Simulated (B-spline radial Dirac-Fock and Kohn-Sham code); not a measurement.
**Dipole and non-dipole photoemission parameters of Rf 5d5/2**

System: atomic rutherfordium, configuration [Rn] 5f14 6d2 7s2 (predicted ground configuration); threshold 170.9 eV (orbital energy of the model). The computed values come from a radial B-spline solver: Dirac-Hartree-Slater photoionisation with a Latter tail; cross sections with all multipoles, angular parameters from the dipole term and its interference with E2.

Input file task.json (cfg lists n, l and occupation; rrms is the nuclear radius in fm):

```json
{"items": [{
  "Z": 104,
  "q": 0,
  "cfg": [[1, 0, 2], [2, 0, 2], [2, 1, 6], [3, 0, 2], [3, 1, 6], [3, 2, 10], [4, 0, 2], [4, 1, 6], [4, 2, 10], [4, 3, 14], [5, 0, 2], [5, 1, 6], [5, 2, 10], [5, 3, 14], [6, 0, 2], [6, 1, 6], [6, 2, 2], [7, 0, 2]],
  "A": 267,
  "rrms": 5.9532,
  "do": "xps",
  "hv": [58.8, 60, 66.0, 80, 100, 115.0, 150, 201.0, 204.0, 248.0, 291.0, 300, 369.0, 393.0, 400, 870.0, 1000.0, 1070.0, 1100.0, 1130.0, 1253.6, 1650.0, 2110.0, 2270.0, 3540.0, 5414.7, 8080.0, 9210.0, 10700.0, 12500.0]
}]}
```

Run with: `python xray2_run.py task.json out`

For linearly polarised light dσ/dΩ = σ/(4π) [1 + β P₂(cos θ) + (δ + γ cos²θ) sin θ cos φ], with θ from the polarisation vector and φ the angle between the beam and the projection of the electron momentum on the plane normal to the polarisation.

```
hν (eV)  σ (kb)       β       γ       δ
    201     905   0.874   0.028  -0.010
    204     859   1.016   0.016  -0.011
    248     371   1.528  -0.688   0.082
    291     212   0.581  -0.069   0.036
    300     198   0.340   0.193  -0.010
    369     159  -0.682   0.366  -0.095
    393     159  -0.716   0.167  -0.053
    400     160  -0.709   0.119  -0.040
    870     135   0.679   0.274   0.051
   1000     119   0.841   0.289   0.035
   1070       ?       ?       ?       ?
   1100     107   0.935   0.278   0.025
   1130     104   0.960   0.272   0.023
 1253.6    91.7   1.046   0.239   0.015
   1650    62.4   1.222   0.115   0.002
   2110    41.9   1.326   0.011   0.001
   2270    36.8   1.349  -0.012   0.002
   3540    15.5   1.427  -0.013   0.016
 5414.7    5.98   1.422   0.235   0.041
   8080    2.18   1.364   0.676   0.077
   9210    1.53   1.335   0.853   0.093
  10700    1.01   1.298   1.070   0.113
  12500   0.647   1.254   1.310   0.138
```

Question: Give the values at 1070 eV.

Answer: σ = 110 kb, β = 0.909, γ = 0.282, δ = 0.028.
